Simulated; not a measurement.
Results of a calculation; reference values are marked as such.
Er, configuration [Xe] 4f12 6s2. Code: a radial shooting solver on a logarithmic mesh with Libxc functionals. Model: scalar-relativistic Kohn-Sham, SCAN, spin-unpolarised, spherical densities, finite nucleus; meta-GGA in the generalised Kohn-Sham scheme; Fermi nuclear charge, rms radius 5.2516 fm.

Normalised radial functions P(r) = r R(r), r in bohr:

```
   r/bohr * 4p, o 5p (the largest magnitude, 1.59, reaches the edge; | marks zero, & curves that meet)
0.0007405                             &
 0.000862                             &
 0.001012                             &
 0.001178                             &
 0.001382                             &
 0.001609                             &
 0.001873                             &
 0.002198                             &
 0.002559                             &
 0.003003                             &
 0.003496                             &
 0.004102                             o*
 0.004776                             o*
  0.00556                             o*
 0.006524                             o*
 0.007595                             |o*
 0.008913                             |o*
  0.01038                             |o *
  0.01208                             |o *
  0.01418                             |o  *
   0.0165                             | o  *
  0.01937                             | o   *
  0.02255                             |  o   *
  0.02625                             |  o    *
   0.0308                             |  o     *
  0.03586                             |   o     *
  0.04208                             |   o      *
  0.04899                             |   o     *
  0.05749                             |  o     *
  0.06692                             | o    *
  0.07791                             |o  *
  0.09143                            *o
   0.1064                       *   o |
   0.1249                  *      o   |
   0.1454               *        o    |
   0.1693             *          o    |
   0.1986                *        o   |
   0.2313                     *     o |
   0.2714                             |&
   0.3159                             |    o     *
   0.3708                             |      o            *
   0.4316                             |       o                *
   0.5025                             |      o                   *
   0.5897                             |  o                     *
   0.6865                           o |                   *
   0.8056                     o       |             *
   0.9378                 o           |       *
    1.092              o              |    *
    1.281             o               | *
    1.492              o              |*
     1.75                o            *
    2.038                   o         *
    2.372                      o      *
    2.784                         o   *
    3.241                           o *
    3.803                            o*
    4.427                            o*
    5.195                             &
    6.048                             &
    7.041                             &
    8.263                             &
    9.619                             &
    11.29                             &
    13.14                             &
```

4p: eigenvalue -320.58 eV, 2 radial nodes at r = 0.0887, 0.267 bohr, <r> = 0.539 bohr, 90 % of the charge inside 0.783 bohr. 5p: eigenvalue -26.674 eV, 3 radial nodes at r = 0.0878, 0.257, 0.648 bohr, <r> = 1.50 bohr, 90 % of the charge inside 2.22 bohr.

The run behind this needed 0.62 s on one thread (processor not recorded).
